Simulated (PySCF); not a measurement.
Species: C6H6MoS6 with the pieces (SMILES) [S-]C=C[S-], charge 0, multiplicity 1, gas phase. Level: PBE-D3(BJ)/def2-SVPD // PBE-D3(BJ)/def2-SVP (PySCF). The multiplicity was assumed; other spin states weren't computed. def2 core potentials replace the inner electrons of Mo. The geometry has C3h symmetry (within 0.05 Å) and had no frequency check at the DFT level, so a distortion to lower symmetry isn't ruled out. 1 Ha = 27.2114 eV.

| state (all at the geometry of the parent) | total energy (Ha) |
|---|---|
| parent, N electrons | -2687.67353 |
| N − 1 electrons | -2687.39561 |
| N + 1 electrons | -2687.75561 |

The Kohn–Sham HOMO–LUMO gap of the parent is 1.40 eV, and the atom farthest from the centroid lies 4.4 Å from it.

Problem. Work out the vertical ionisation energy, the vertical electron affinity and the fundamental gap. Read what the fundamental gap exceeds the Kohn–Sham gap by as a charging energy e²/C, and give C and the radius of a conducting sphere of that capacitance.

Solution. IE = E(N − 1) − E(N) = 0.27792 Ha = 7.56 eV. EA = E(N) − E(N + 1) = 0.08208 Ha = 2.23 eV. Both are measured against an electron at rest far away. Fundamental gap IE − EA = 5.33 eV. Charging energy U = 5.33 − 1.40 = 3.93 eV. C = e²/U = 0.1602 aF·eV / 3.93 eV = 0.041 aF. A sphere has C = 4πε₀R, so R = 14.40 eV·Å / U = 3.7 Å, against 4.4 Å to the farthest nucleus. The reading is a model: it holds as far as a semilocal functional adds the electron as a classical charge, and a dielectric around the species lowers U.
